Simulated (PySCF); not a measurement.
PySCF input (M06-L/def2-TZVPD):

```python
from pyscf import gto, scf, dft

mol = gto.M(
    atom='''
    Se   -1.69319154    0.06242990   -0.02419136
    C    -0.00077143   -0.22172457    0.47130751
    Se    1.69332767   -0.02330204   -0.05898055
    ''',
    basis='def2-tzvpd',
    charge=-1,
    spin=1,
    verbose=4,
)

mf = dft.UKS(mol, xc='m06l').density_fit(auxbasis='def2-universal-jkfit')
mf.grids.level = 4
mf.conv_tol = 1e-9
mf.max_cycle = 100
mf.max_memory = 1500
mf.kernel()
if not mf.converged:
    mf = mf.newton()
    mf.kernel(mf.make_rdm1())
for _ in range(2):
    mo, _, stable, _ = mf.stability(return_status=True)
    if stable:
        break
    mf.kernel(mf.make_rdm1(mo, mf.mo_occ))
mf.analyze()
```

Output:

```
PySCF version 2.14.0

[INPUT] verbose = 4
[INPUT] num. atoms = 3
[INPUT] num. electrons = 75
[INPUT] charge = -1
[INPUT] spin (= nelec alpha-beta = 2S) = 1
[INPUT] symmetry False subgroup None
[INPUT] Mole.unit = angstrom
[INPUT] Symbol           X                Y                Z      unit          X                Y                Z       unit  Magmom
[INPUT]  1 Se    -1.693191540000   0.062429900000  -0.024191360000 AA   -3.199668287031   0.117975412984  -0.045715044981 Bohr   0.0
[INPUT]  2 C     -0.000771430000  -0.221724570000   0.471307510000 AA   -0.001457791424  -0.418998712387   0.890642114351 Bohr   0.0
[INPUT]  3 Se     1.693327670000  -0.023302040000  -0.058980550000 AA    3.199925535448  -0.044034473744  -0.111457086176 Bohr   0.0

nuclear repulsion = 301.441893820137
number of shells = 51
number of NR pGTOs = 276
number of NR cGTOs = 151
basis = def2-tzvpd
ecp = {}

******** <class 'pyscf.df.df_jk.DFUKS'> ********
method = DFUKS
initial guess = minao
damping factor = 0
level_shift factor = 0
DIIS = <class 'pyscf.scf.diis.CDIIS'>
diis_start_cycle = 1
diis_space = 8
diis_damp = 0
SCF conv_tol = 1e-09
SCF conv_tol_grad = None
SCF max_cycles = 100
direct_scf = False
number electrons alpha = 38  beta = 37
XC library pyscf.dft.libxc version 7.1.2
    S. Lehtola, C. Steigemann, M. J. T. Oliveira, and M. A. L. Marques,  SoftwareX 7, 1–5 (2018)
XC functionals = m06l
    Y. Zhao and D. G. Truhlar,  J. Chem. Phys. 125, 194101 (2006)
    Y. Zhao and D. G. Truhlar,  J. Chem. Phys. 125, 194101 (2006)
    Y. Zhao and D. G. Truhlar,  Theor. Chem. Acc. 120, 215 (2008)
radial grids:
    Treutler-Ahlrichs [JCP 102, 346 (1995); DOI:10.1063/1.469408] (M4) radial grids

becke partition: Becke, JCP 88, 2547 (1988); DOI:10.1063/1.454033
pruning grids: <function nwchem_prune>
grids dens level: 4
symmetrized grids: False
atomic radii adjust function: <function treutler_atomic_radii_adjust>
small_rho_cutoff = 0
Set gradient conv threshold to 3.16228e-05
tot grids = 88984
init E= -4839.48865752402
  alpha nocc = 38  HOMO = -0.156291249318553  LUMO = -0.127436604513132
  beta  nocc = 37  HOMO = -0.237987610957946  LUMO = -0.156291249318546

WARN: HOMO -0.156291249318553 >= LUMO -0.156291249318546

cycle= 1 E= -4841.02241026321  delta_E= -1.53  |g|= 0.32  |ddm|= 1.67
  alpha nocc = 38  HOMO = 0.115393846874485  LUMO = 0.148754708374891
[...]
  beta  nocc = 37  HOMO = -0.0109567256460816  LUMO = 0.0913118453122119
  HOMO = 0.0434833971953  LUMO = 0.0913118453122  gap/eV = 1.30148
Extra cycle  E= -4841.07728722604  delta_E= 1.63e-09  |g|= 5.71e-05  |ddm|= 7.18e-05
converged SCF energy = -4841.07728722604  <S^2> = 0.75909534  2S+1 = 2.0090748
uhf_internal: lowest eigs of H = [0.12964888 0.14693921 0.16505613]
<class 'pyscf.df.df_jk.DFUKS'> wavefunction is stable in the internal stability analysis
**** SCF Summaries ****
Total Energy =                       -4841.077287226043154
Nuclear Repulsion Energy =             301.441893820136841
One-electron Energy =                -7356.099923345832394
Two-electron Energy =                 2213.580742299651774
Two-electron Coulomb Energy =         2393.387663149333093
DFT Exchange-Correlation Energy =     -179.806920849681347
HOMO-LUMO gap [eV] =                     1.301478364446761
**** MO energy ****
                             alpha | beta                alpha | beta
MO #1   energy= -452.97453501375   | -452.974173841573  occ= 1 | 1
MO #2   energy= -452.974533226833  | -452.974172062801  occ= 1 | 1
MO #3   energy= -57.7523040962831  | -57.7520309154751  occ= 1 | 1
MO #4   energy= -57.7523023187692  | -57.7520291546629  occ= 1 | 1
MO #5   energy= -51.6980773660668  | -51.6975644198121  occ= 1 | 1
MO #6   energy= -51.69807408817    | -51.6975597787399  occ= 1 | 1
MO #7   energy= -51.696807072612   | -51.6966147466546  occ= 1 | 1
MO #8   energy= -51.6968047098631  | -51.696612389006   occ= 1 | 1
MO #9   energy= -51.6958759983184  | -51.6951455668115  occ= 1 | 1
MO #10  energy= -51.6958740717217  | -51.6951441658644  occ= 1 | 1
MO #11  energy= -9.92952847772701  | -9.91987250686065  occ= 1 | 1
MO #12  energy= -7.61805857829857  | -7.61762934773771  occ= 1 | 1
MO #13  energy= -7.6180575355649   | -7.61762835714626  occ= 1 | 1
MO #14  energy= -5.5082733000187   | -5.5077272061746   occ= 1 | 1
MO #15  energy= -5.50827255073604  | -5.50772644406241  occ= 1 | 1
MO #16  energy= -5.5039540368373   | -5.50372779975139  occ= 1 | 1
MO #17  energy= -5.50395324914509  | -5.50372694310847  occ= 1 | 1
MO #18  energy= -5.50020828858982  | -5.49951726727615  occ= 1 | 1
MO #19  energy= -5.50020793158743  | -5.49951689243759  occ= 1 | 1
MO #20  energy= -1.82109512616623  | -1.82060262942239  occ= 1 | 1
MO #21  energy= -1.82106378954269  | -1.82056867882403  occ= 1 | 1
MO #22  energy= -1.81978215941801  | -1.81939040553712  occ= 1 | 1
MO #23  energy= -1.81976103938847  | -1.81936886641485  occ= 1 | 1
MO #24  energy= -1.81705569914638  | -1.81618785144099  occ= 1 | 1
MO #25  energy= -1.81700548097737  | -1.81614409000013  occ= 1 | 1
MO #26  energy= -1.8136959580335   | -1.81320136089993  occ= 1 | 1
MO #27  energy= -1.81369363211684  | -1.8131995009145   occ= 1 | 1
MO #28  energy= -1.81331362211115  | -1.81273156560379  occ= 1 | 1
MO #29  energy= -1.81331208523499  | -1.81272979266308  occ= 1 | 1
MO #30  energy= -0.539054882009058 | -0.522464905221838 occ= 1 | 1
MO #31  energy= -0.449914548287968 | -0.440761331191563 occ= 1 | 1
MO #32  energy= -0.274147839804854 | -0.252272479811669 occ= 1 | 1
MO #33  energy= -0.153314872145224 | -0.139490884478796 occ= 1 | 1
MO #34  energy= -0.114055528869064 | -0.100301842158288 occ= 1 | 1
MO #35  energy= -0.107062625713048 | -0.0847613218822654 occ= 1 | 1
MO #36  energy= -0.0271983354256101 | -0.0263650387454687 occ= 1 | 1
MO #37  energy= -0.026018217347623 | -0.0109567256460816 occ= 1 | 1
MO #38  energy= 0.0434833971953026 | 0.0913118453122119 occ= 1 | 0
MO #39  energy= 0.0861263555059679 | 0.098429773979977  occ= 0 | 0
MO #40  energy= 0.112938829925985  | 0.126924772351418  occ= 0 | 0
MO #41  energy= 0.120972067356788  | 0.143186321992354  occ= 0 | 0
MO #42  energy= 0.151328777629362  | 0.161475832387531  occ= 0 | 0
MO #43  energy= 0.154792739281949  | 0.162792294246294  occ= 0 | 0
MO #44  energy= 0.161461908543167  | 0.169236873474412  occ= 0 | 0
MO #45  energy= 0.162580454378898  | 0.176087626413642  occ= 0 | 0
MO #46  energy= 0.18545488468637   | 0.180941523941892  occ= 0 | 0
MO #47  energy= 0.198101005146992  | 0.206561466344407  occ= 0 | 0
MO #48  energy= 0.249600210066916  | 0.248996880130182  occ= 0 | 0
MO #49  energy= 0.252792008330972  | 0.250735119949276  occ= 0 | 0
MO #50  energy= 0.256758790982757  | 0.251594431343582  occ= 0 | 0
MO #51  energy= 0.256975175729028  | 0.26090134868652   occ= 0 | 0
MO #52  energy= 0.286875741841375  | 0.285731883751479  occ= 0 | 0
MO #53  energy= 0.287622926586838  | 0.288862558827903  occ= 0 | 0
MO #54  energy= 0.292156042289331  | 0.292811665033703  occ= 0 | 0
MO #55  energy= 0.302520885425015  | 0.301429615778734  occ= 0 | 0
MO #56  energy= 0.312149097981189  | 0.308731668962651  occ= 0 | 0
MO #57  energy= 0.316862076338216  | 0.321790924311794  occ= 0 | 0
MO #58  energy= 0.332385565292819  | 0.330670973588487  occ= 0 | 0
MO #59  energy= 0.356238227082262  | 0.357640291643342  occ= 0 | 0
MO #60  energy= 0.38678348114923   | 0.388190952356553  occ= 0 | 0
MO #61  energy= 0.418962717788999  | 0.419284306932793  occ= 0 | 0
MO #62  energy= 0.421727078723576  | 0.421913878921972  occ= 0 | 0
MO #63  energy= 0.454349165276324  | 0.45275644838179   occ= 0 | 0
MO #64  energy= 0.463847729958839  | 0.463663599240531  occ= 0 | 0
MO #65  energy= 0.464902914718251  | 0.471899065620188  occ= 0 | 0
MO #66  energy= 0.468774250677953  | 0.476155876587489  occ= 0 | 0
MO #67  energy= 0.475858181738843  | 0.477552834905071  occ= 0 | 0
MO #68  energy= 0.496828674559809  | 0.49975817113626   occ= 0 | 0
MO #69  energy= 0.508383785829131  | 0.503938518902169  occ= 0 | 0
MO #70  energy= 0.542378507654297  | 0.543300956671858  occ= 0 | 0
MO #71  energy= 0.547172392660951  | 0.551454199535202  occ= 0 | 0
MO #72  energy= 0.566725263772053  | 0.57142337829507   occ= 0 | 0
MO #73  energy= 0.569111726555222  | 0.573710774752494  occ= 0 | 0
MO #74  energy= 0.589822684087765  | 0.596402117609594  occ= 0 | 0
MO #75  energy= 0.593008859834761  | 0.596656577660222  occ= 0 | 0
MO #76  energy= 0.593023287695749  | 0.609374858390627  occ= 0 | 0
MO #77  energy= 0.601666608873969  | 0.616939183934413  occ= 0 | 0
MO #78  energy= 0.673843515228888  | 0.67937589359631   occ= 0 | 0
MO #79  energy= 0.683924843864675  | 0.691775631407877  occ= 0 | 0
MO #80  energy= 0.720176614893526  | 0.721341290639902  occ= 0 | 0
MO #81  energy= 0.726855242648778  | 0.727919234483632  occ= 0 | 0
MO #82  energy= 0.72848298079225   | 0.735384428961716  occ= 0 | 0
MO #83  energy= 0.745724204017761  | 0.750552203748149  occ= 0 | 0
MO #84  energy= 0.821973056052574  | 0.827108195601401  occ= 0 | 0
MO #85  energy= 0.846611419999441  | 0.848987788981081  occ= 0 | 0
MO #86  energy= 1.05035415131466   | 1.08168223697746   occ= 0 | 0
MO #87  energy= 1.07072310733834   | 1.09891329264268   occ= 0 | 0
MO #88  energy= 1.1020929739549    | 1.10660000023396   occ= 0 | 0
MO #89  energy= 1.13717576109655   | 1.14596806115619   occ= 0 | 0
MO #90  energy= 1.22316831074693   | 1.23284672172602   occ= 0 | 0
MO #91  energy= 1.27997968655983   | 1.28066847019331   occ= 0 | 0
MO #92  energy= 1.29551768415441   | 1.30165029622614   occ= 0 | 0
MO #93  energy= 1.44427301661402   | 1.44600132623032   occ= 0 | 0
MO #94  energy= 1.46882634219566   | 1.4728840361904    occ= 0 | 0
MO #95  energy= 1.4702470039109    | 1.47397642201175   occ= 0 | 0
MO #96  energy= 1.48891977535728   | 1.48979505095168   occ= 0 | 0
MO #97  energy= 1.49352990153457   | 1.49731414983507   occ= 0 | 0
MO #98  energy= 1.50732753232875   | 1.51458302714736   occ= 0 | 0
MO #99  energy= 1.52658879363429   | 1.53833522927566   occ= 0 | 0
MO #100 energy= 1.54337726763194   | 1.55503421203434   occ= 0 | 0
MO #101 energy= 1.55148938087745   | 1.55926287208615   occ= 0 | 0
MO #102 energy= 1.55310904001507   | 1.56063018993035   occ= 0 | 0
MO #103 energy= 1.55335993386246   | 1.56179256082161   occ= 0 | 0
MO #104 energy= 1.55519827243582   | 1.56440410504047   occ= 0 | 0
[...]
```
